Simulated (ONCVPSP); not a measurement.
Pseudopotential generation for Xe (Z = 54): ONCV, LDA (Perdew-Zunger), scalar-relativistic.

- Element: Xe
- Generator: ONCVPSP 4.0.1
- Type: optimised norm-conserving Vanderbilt (ONCV)
- Functional: LDA (Perdew-Zunger)
- Relativity: scalar-relativistic
- Frozen core: [Ar] 3d10
- Valence charge: 26
- Reference configuration: 4s2 4p6 4d10 5s2 5p5.75 (charge +0.25)
- Partial waves: 4s+5s: rc 1.25 bohr, ncon 4, nbas 8, qcut 8.3 1/bohr, 2 projectors; 4p+5p: rc 1.40 bohr, ncon 4, nbas 8, qcut 9.5 1/bohr, 2 projectors; 4d: rc 1.30 bohr, ncon 5, nbas 10, qcut 11.7 1/bohr, 1 projector
- Local potential: polynomial inside 1.15 bohr (lpopt 5, dvloc0 2 Ha)
- Core correction: Teter function, fcfact 6, rcfact 1.45

All-electron outer shells of the reference configuration (LDA (Perdew-Zunger), scalar-relativistic, ld1.x):

| shell | level (eV) | outermost node (bohr) | outermost maximum (bohr) |
| --- | --- | --- | --- |
| 3p | -918.69 | 0.12 | 0.27 |
| 3d | -656.27 | – | 0.23 |
| 4s | -199.38 | 0.36 | 0.66 |
| 4p | -143.41 | 0.36 | 0.69 |
| 4d | -61.83 | 0.34 | 0.75 |
| 5s | -22.22 | 0.85 | 1.61 |
| 5p | -10.49 | 0.92 | 1.89 |

Problem. Estimate the cutoffs (Ha) at which the residual kinetic energy of the hardest occupied pseudo-wave falls to 1 and 0.1 mHa per electron.

Solution. 54 Ha and 84 Ha.

Problem. What does a ghost test show?

Solution. No bound ghost flagged; no localised positive-energy state flagged.

Problem. Tests: 4s2 4p6 4d10 5s2 5p6; 4s2 4p6 4d10 5s2 5p5; 4s2 4p6 4d10 5s2 5p4; 4s2 4p6 4d9 5s2 5p6. Which has the largest error in its energy relative to the reference configuration, and how large is it?

Solution. 4s2 4p6 4d10 5s2 5p4, with -8.9 meV (all-electron minus pseudo) on +32.29 eV.

Time and hardware: the ONCVPSP run behind this took 3 s (wall time) on one thread (processor not recorded).
